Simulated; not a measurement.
The numbers below are computed, except where a source is named.
Numerical settings for the seaborgium ion Sg+, [Rn] 5f14 6d3 7s2. Level of theory: Dirac Kohn-Sham, PBEsol, spin-unpolarised, spherical densities, point nucleus; open shells fill j = l - 1/2 first (a radial shooting solver on a logarithmic mesh with Libxc functionals). The defaults (mesh step 0.008 in ln r, mesh end at 40 bohr or more with all orbitals vanishing there, Anderson mixing 0.5 over 9 steps, residual threshold near 1e-9 with the energy settled to 1e-9 hartree or 1e-11 of itself, here a cap of 54 iterations) give E = -40818.640 hartree and 6d3/2 at -12.426 eV in 16 iterations. Run on one thread of a shared host, so times are rough (Arm Neoverse V2): 0.23 s of CPU time, 0.23 s wall, 16 iterations on 2686 mesh points. Changes against that run (0 stands for a change within the tolerance of the run):

setting                    iterations         converged  E (mhartree)  e(6d3/2) (meV)  CPU (s)
mesh step in ln r 0.2               4                no      diverged               -     0.01
mesh step in ln r 0.08              2                no      diverged               -     0.05
mesh step in ln r 0.02             16               yes       +0.0033               0      0.1
mesh end (bohr) 8                  16               yes        +0.647           +30.6     0.22
mesh end (bohr) 1                  14  level above zero     +4.66e+05        +9.5e+05     0.15
residual threshold 0.001            9               yes             0           +3.37     0.16
residual threshold 0.01             9               yes             0           +3.37     0.16
mixing 0.01                        42               yes             0               0     0.52
linear mixing, mixing 0.5          31               yes             0               0     0.35
linear mixing, mixing 0.8          54                no     +1.55e+05        +8.4e+03      1.6
mixing history 2                   22               yes             0               0     0.28
iteration cap 2                     2                no     +4.47e+03       -1.24e+04     0.05

Settled on a wrong energy, with an occupied level pushed above zero by the early mesh end: mesh end (bohr) 1 (+466 hartree). Apart from these: no run marked as converged misses the energy by more than 1 mhartree. A mesh that ends early acts as a hard wall.
